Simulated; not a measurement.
All-electron atom: the palladium ion Pd3.75+ in [Kr] 4d(up 3.5, down 2.75) (fractional occupations, a model configuration).

All-electron calculation, scalar-relativistic Kohn-Sham, PBE, spin-polarised, spherical densities, finite nucleus; Fermi nuclear charge, rms radius 4.5318 fm. Program: a radial shooting solver on a logarithmic mesh with Libxc functionals.

Energy parts (hartree):
part                        energy
total                  -5042.13015
kinetic                 5230.02127
electron-nucleus      -12100.15891
Hartree                 1970.09612
exchange-correlation    -142.08863

Orbitals (lengths in bohr, moments of r in powers of bohr):
orbital,occ.,eigenvalue (hartree),<r^2>,<r>,<1/r>,<r^4>
1s up,1,-890.0800,0.001371,0.03185,48.23,4.883e-06
1s down,1,-890.0800,0.001371,0.03185,48.23,4.883e-06
2s up,1,-131.7005,0.02256,0.1383,10.94,0.0008749
2s down,1,-131.6949,0.02256,0.1383,10.94,0.0008749
2p up,3,-118.2879,0.01777,0.1206,10.58,0.0006270
2p down,3,-118.2837,0.01777,0.1206,10.58,0.0006270
3s up,1,-25.40093,0.1645,0.3792,3.828,0.04156
3s down,1,-25.39818,0.1645,0.3792,3.828,0.04155
3p up,3,-20.99232,0.1665,0.3786,3.646,0.04469
3p down,3,-20.98916,0.1665,0.3786,3.646,0.04467
3d up,5,-13.99287,0.1525,0.3575,3.420,0.04376
3d down,5,-13.98786,0.1524,0.3574,3.420,0.04372
4s up,1,-5.10920,0.9860,0.9340,1.473,1.445
4s down,1,-5.08613,0.9852,0.9335,1.474,1.444
4p up,3,-3.82850,1.176,1.016,1.332,2.130
4p down,3,-3.80457,1.176,1.015,1.333,2.131
4d up,3.5,-1.96819,1.865,1.262,1.046,5.984
4d down,2.75,-1.94463,1.874,1.264,1.045,6.063

The highest occupied level is 4d down at -52.916 eV. The spin density at the nucleus is -0.6925 e/bohr^3 (1s -0.0140, 2s -0.3075, 3s 0.1215, 4s -0.4924). The density falls to 0.001 e/bohr^3 at r = 2.98 bohr.

Cost: the calculation behind this took 0.19 s of wall time on one thread (processor not recorded).
